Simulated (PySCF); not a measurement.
**GeMeI3: computed shieldings and shifts**

GeMeI3, CH3GeI3, point group C3.

Cartesian coordinates in Å; atom numbers follow the order of the lines, from 1:
```xyz
8

Ge    0.0287   -0.0089   -0.7913
C     0.0099   -0.0175    1.1479
H    -1.0337    0.0508    1.4862
H     0.5805    0.8483    1.5112
H     0.4636   -0.9510    1.5076
I     2.3975   -0.0204   -1.6466
I    -1.1355    2.0559   -1.6383
I    -1.1727   -2.0429   -1.6604
```

GIAO calculations in PySCF 2.14 on the PBE0-D3(BJ)/def2-SVP structure: isolated species, scalar relativity only through the core potential, equivalent atoms averaged; basis pcSseg-1 (pcSseg-2 on Ge, def2-TZVP on I).

Problem. Give the isotropic shieldings (ppm) with B3LYP, PBE, PBE0.

Solution. 
```tsv
atoms	environment	B3LYP	PBE	PBE0
Ge1	germanium bonded to C, 3 I	1014	1004	1090
C2	carbon bonded to Ge, 3 H	142.7	141.0	150.7
H3/H4/H5	hydrogen on a carbon bonded to Ge	29.60	29.27	29.49
HOMO–LUMO gap (eV)	–	4.54	3.15	5.03
```

Problem. And the chemical shifts, against references computed in the same way?

Solution. 
| atoms | nucleus, reference | B3LYP | PBE | PBE0 |
| --- | --- | --- | --- | --- |
| C2 | 13C, TMS | 36.6 | 39.1 | 33.7 |
| H3/H4/H5 | 1H, TMS | 1.79 | 1.92 | 1.78 |

Problem. Which part of the shielding of Ge1 depends on the functional?

Solution. Diamagnetic: B3LYP 2755, PBE 2756, PBE0 2756 ppm; paramagnetic: B3LYP -1741, PBE -1752, PBE0 -1666 ppm. The diamagnetic part, set mainly by inner electrons, hardly moves; the paramagnetic part goes with low-lying magnetically allowed excitations and carries the spread.

I is described by an effective core potential, so it has no shielding of its own here; spin–orbit effects on the atoms bonded to it, which can be large, are absent, and the values of these neighbours are rough. Relativistic effects, spin–orbit coupling among them, are left out; they matter for Ge and for the light atoms bonded to it.

Time and hardware: 3 timed runs behind this (inputs of 8 atoms) needed 54 to 88 s of wall time each, on one thread of Arm Neoverse V2. The hosts were shared with other jobs, which can slow a run.
